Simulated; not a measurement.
Born–Oppenheimer molecular dynamics of BClFH4N (8 atoms, charge 0, multiplicity 1). It starts at the highest image of a converged band. Of that band: Neighbouring images differ by up to 1.8 eV, so the band resolves the path poorly. A vibrational analysis at the climbing image gives one clearly imaginary mode, 1882i cm⁻¹: a first-order saddle point.

Level of theory: RHF/def2-SVP.

```yaml
ensemble: NVE (velocity Verlet)
time_step: 0.5 fs
steps_asked: 200
starting_velocities_drawn_for: 100 K
seed: 5937
```

Frames 1 fs apart, positions in Å, forces in eV/Å.

Velocities at 85 fs (Å/ps):

```
B -3.81 -10.16 5.93
N 1.15 -15.45 -9.25
H -0.73 27.38 38.04
H -4.86 21.17 18.29
F 1.94 2.45 2.75
Cl 0.57 0.32 1.98
H -12.89 133.07 -53.25
H -13.24 84.61 -59.56
```

```xyz
8
Properties=species:S:1:pos:R:3:forces:R:3 time_fs=85 energy_less_start_eV=-2.077 T=2778
B -0.043 -0.405 0.399 2.41 2.36 1.97
N -0.013 -0.545 1.832 -1.21 -1.23 -2.32
H -0.754 -1.150 2.146 0.18 0.31 0.54
H 0.857 -0.762 2.248 0.61 0.08 0.39
F 1.094 0.131 -0.139 -1.68 -1.19 0.03
Cl -1.540 -0.471 -0.478 -0.30 -0.32 -0.62
H -1.271 9.631 -3.259 0.01 0.23 0.54
H -1.288 9.341 -3.931 -0.01 -0.23 -0.54
8
Properties=species:S:1:pos:R:3:forces:R:3 time_fs=86 energy_less_start_eV=-2.126 T=2841
B -0.045 -0.414 0.405 2.57 2.45 1.49
N -0.013 -0.561 1.822 -0.72 -1.09 -1.74
H -0.754 -1.122 2.187 -0.11 0.11 0.47
H 0.855 -0.740 2.268 0.45 0.17 0.23
F 1.096 0.133 -0.137 -1.86 -1.31 0.16
Cl -1.540 -0.470 -0.476 -0.34 -0.33 -0.62
H -1.284 9.765 -3.311 -0.01 -0.24 -0.49
H -1.302 9.425 -3.992 0.01 0.24 0.49
8
Properties=species:S:1:pos:R:3:forces:R:3 time_fs=87 energy_less_start_eV=-2.154 T=2877
B -0.046 -0.421 0.413 2.55 2.49 0.87
N -0.013 -0.578 1.810 -0.06 -1.16 -0.67
H -0.755 -1.092 2.232 -0.21 0.08 0.28
H 0.857 -0.717 2.291 -0.01 0.30 -0.14
F 1.096 0.134 -0.134 -1.94 -1.38 0.27
Cl -1.539 -0.470 -0.474 -0.33 -0.33 -0.60
H -1.297 9.896 -3.367 -0.03 -0.62 -1.09
H -1.315 9.511 -4.049 0.03 0.62 1.09
8
Properties=species:S:1:pos:R:3:forces:R:3 time_fs=88 energy_less_start_eV=-2.183 T=2915
B -0.044 -0.425 0.422 2.37 2.50 0.13
N -0.012 -0.595 1.799 0.39 -1.35 0.75
H -0.758 -1.061 2.279 -0.05 0.21 -0.11
H 0.859 -0.691 2.311 -0.49 0.37 -0.56
F 1.096 0.135 -0.131 -1.95 -1.41 0.35
Cl -1.539 -0.470 -0.473 -0.28 -0.32 -0.56
H -1.310 10.022 -3.434 -0.03 -0.67 -1.06
H -1.328 9.603 -4.095 0.03 0.67 1.06
8
Properties=species:S:1:pos:R:3:forces:R:3 time_fs=89 energy_less_start_eV=-2.210 T=2948
B -0.040 -0.428 0.431 2.06 2.48 -0.67
N -0.012 -0.614 1.788 0.50 -1.49 2.24
H -0.762 -1.029 2.326 0.22 0.36 -0.62
H 0.857 -0.661 2.327 -0.73 0.36 -0.86
F 1.094 0.135 -0.128 -1.87 -1.40 0.40
Cl -1.538 -0.470 -0.471 -0.19 -0.31 -0.50
H -1.324 10.141 -3.510 -0.01 -0.32 -0.45
H -1.341 9.701 -4.132 0.01 0.32 0.45
8
Properties=species:S:1:pos:R:3:forces:R:3 time_fs=90 energy_less_start_eV=-2.208 T=2947
B -0.034 -0.428 0.440 1.64 2.43 -1.41
N -0.011 -0.633 1.778 0.37 -1.46 3.44
H -0.763 -0.993 2.366 0.41 0.39 -1.07
H 0.848 -0.628 2.334 -0.64 0.28 -0.95
F 1.092 0.134 -0.124 -1.71 -1.34 0.41
Cl -1.538 -0.470 -0.470 -0.08 -0.29 -0.42
H -1.338 10.258 -3.590 0.01 0.36 0.45
H -1.353 9.803 -4.164 -0.01 -0.36 -0.45
8
Properties=species:S:1:pos:R:3:forces:R:3 time_fs=91 energy_less_start_eV=-2.199 T=2936
B -0.027 -0.426 0.447 1.14 2.31 -1.98
N -0.010 -0.653 1.771 0.15 -1.27 4.06
H -0.761 -0.953 2.397 0.39 0.27 -1.32
H 0.832 -0.592 2.333 -0.24 0.19 -0.79
F 1.089 0.133 -0.121 -1.48 -1.23 0.38
Cl -1.538 -0.470 -0.469 0.04 -0.26 -0.35
H -1.351 10.378 -3.667 0.03 0.86 0.97
H -1.366 9.900 -4.201 -0.03 -0.86 -0.97
8
Properties=species:S:1:pos:R:3:forces:R:3 time_fs=92 energy_less_start_eV=-2.223 T=2966
B -0.019 -0.422 0.452 0.56 2.10 -2.27
N -0.009 -0.675 1.766 0.02 -0.97 3.98
H -0.755 -0.911 2.414 0.11 0.04 -1.28
H 0.815 -0.555 2.324 0.32 0.13 -0.46
F 1.085 0.131 -0.117 -1.18 -1.07 0.30
Cl -1.538 -0.471 -0.468 0.17 -0.23 -0.28
H -1.364 10.506 -3.734 0.02 0.60 0.60
H -1.379 9.990 -4.246 -0.02 -0.60 -0.60
8
Properties=species:S:1:pos:R:3:forces:R:3 time_fs=93 energy_less_start_eV=-2.243 T=2992
B -0.010 -0.416 0.456 -0.07 1.78 -2.24
N -0.007 -0.697 1.765 0.18 -0.62 3.36
H -0.748 -0.869 2.420 -0.38 -0.21 -0.96
H 0.801 -0.516 2.311 0.79 0.10 -0.11
F 1.080 0.129 -0.113 -0.80 -0.86 0.18
Cl -1.538 -0.471 -0.467 0.28 -0.19 -0.22
H -1.377 10.639 -3.796 -0.01 -0.21 -0.19
H -1.392 10.075 -4.297 0.01 0.21 0.19
8
Properties=species:S:1:pos:R:3:forces:R:3 time_fs=94 energy_less_start_eV=-2.232 T=2978
B -0.001 -0.409 0.457 -0.76 1.34 -1.91
N -0.006 -0.719 1.765 0.72 -0.24 2.55
H -0.745 -0.828 2.417 -0.88 -0.39 -0.52
H 0.794 -0.476 2.296 0.87 0.02 0.06
F 1.075 0.126 -0.109 -0.33 -0.59 -0.01
Cl -1.537 -0.471 -0.466 0.37 -0.14 -0.17
H -1.391 10.770 -3.860 -0.02 -0.89 -0.71
H -1.405 10.161 -4.346 0.02 0.89 0.71
8
Properties=species:S:1:pos:R:3:forces:R:3 time_fs=95 energy_less_start_eV=-2.224 T=2967
B 0.007 -0.400 0.457 -1.48 0.79 -1.35
N -0.004 -0.742 1.768 1.42 0.21 1.93
H -0.750 -0.791 2.409 -1.12 -0.44 -0.21
H 0.795 -0.437 2.282 0.52 -0.20 0.02
F 1.070 0.122 -0.105 0.21 -0.28 -0.26
Cl -1.537 -0.472 -0.465 0.45 -0.09 -0.14
H -1.404 10.893 -3.930 -0.02 -1.08 -0.77
H -1.417 10.256 -4.388 0.02 1.08 0.77
8
Properties=species:S:1:pos:R:3:forces:R:3 time_fs=96 energy_less_start_eV=-2.225 T=2968
B 0.013 -0.391 0.455 -2.19 0.17 -0.65
N -0.002 -0.764 1.771 1.85 0.73 1.62
H -0.765 -0.758 2.398 -0.90 -0.41 -0.22
H 0.801 -0.399 2.268 -0.05 -0.52 -0.08
F 1.065 0.119 -0.101 0.79 0.06 -0.55
Cl -1.536 -0.472 -0.464 0.49 -0.03 -0.13
H -1.417 11.006 -4.008 -0.01 -0.66 -0.43
H -1.430 10.360 -4.424 0.01 0.66 0.43
```

Of the whole run (100 fs, mean temperature of the second half 2804 K): The conserved energy stayed within 0.2 meV per atom of its start (net change -0.062 meV per atom), so the integration is sound. The kinetic energy rose, since the run started high on the potential surface and went downhill. It ends in pieces (BClFH2N + H2), so much of that is their flight and rotation, not heat. A run of 0.1 ps of so small a system gives no equilibrium averages. The orbitals stay closed-shell, which can raise the energy where a bond breaks towards radicals; this wasn't checked here.

Run time: 3 min on 1 thread of Arm Neoverse V2, on a shared host, peak memory 0.16 GiB.
